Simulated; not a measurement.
Input (B2GP-PLYP/def2-TZVPD):

Input:
```yaml
crystal:
  periodic: [false, false, false]
  atoms:
    - {symbol: C, position_ang: [2.14659869, 0.21519083, 0.97926990]}
    - {symbol: C, position_ang: [0.90239964, 0.61882214, 0.19424405]}
    - {symbol: C, position_ang: [-0.05203140, -0.55684944, -0.04045634]}
    - {symbol: C, position_ang: [-1.25650228, -0.16885430, -0.85553161]}
    - {symbol: C, position_ang: [-2.49992596, -0.21937369, -0.46588767]}
    - {symbol: H, position_ang: [2.80994526, 1.06720388, 1.13780977]}
    - {symbol: H, position_ang: [1.87941645, -0.18602130, 1.95970553]}
    - {symbol: H, position_ang: [2.71319721, -0.55507597, 0.45045458]}
    - {symbol: H, position_ang: [0.36542525, 1.40924018, 0.72566272]}
    - {symbol: H, position_ang: [1.19589469, 1.04278263, -0.77127991]}
    - {symbol: H, position_ang: [-0.37761605, -0.96927244, 0.91670360]}
    - {symbol: H, position_ang: [0.48851609, -1.35324076, -0.56466928]}
    - {symbol: H, position_ang: [-1.04046280, 0.20599099, -1.86300438]}
    - {symbol: H, position_ang: [-3.47754820, 0.00477947, -0.86121263]}
basis:
  gaussian:
    orbitals: def2-TZVPD
hamiltonian:
  xc: {name: B2GP-PLYP}
magnetization: {spin_polarized: true, initial_magnetization: 1}
correlation: {electrons: outside_noble_gas}
```

Output:

```
Functional definition: B2GP-PLYP
integrals: 0.65 GiB planned
1852 factors; integrals over basis functions are off by at most 8.0e-4 eV
0.40 GiB of the device are held for the grids
1.29 GiB of device memory are held for the factors and their scratch space
mean field: 2.36 GiB planned
mean field evaluation 1: about -5309.7913 eV, gradient 3.4e1 eV
mean field evaluation 2: about -5309.8199 eV, gradient 3.4e1 eV
mean field evaluation 4: about -5315.5567 eV, gradient 3.5e0 eV
mean field evaluation 8: about -5315.6489 eV, gradient 4.9e-1 eV
mean field evaluation 16: about -5315.6637 eV, gradient 7.6e-3 eV
mean field -5315.66367994 eV, -195.3470371514 hartree, gradient 3.7e-6 eV, S^2 0.787178; 0 other end points of the search recorded, 0 dependent functions left out
5 core orbitals not correlated
reference -5315.66383026 eV, -195.3470426757 hartree; 15, 14 occupied and 246, 247 virtual orbitals, 1852 factors
second order -24.99536450 eV of doubles, -0.00000000 eV of singles
Total energy: -5324.66216148 eV, -195.6777252487 hartree
```
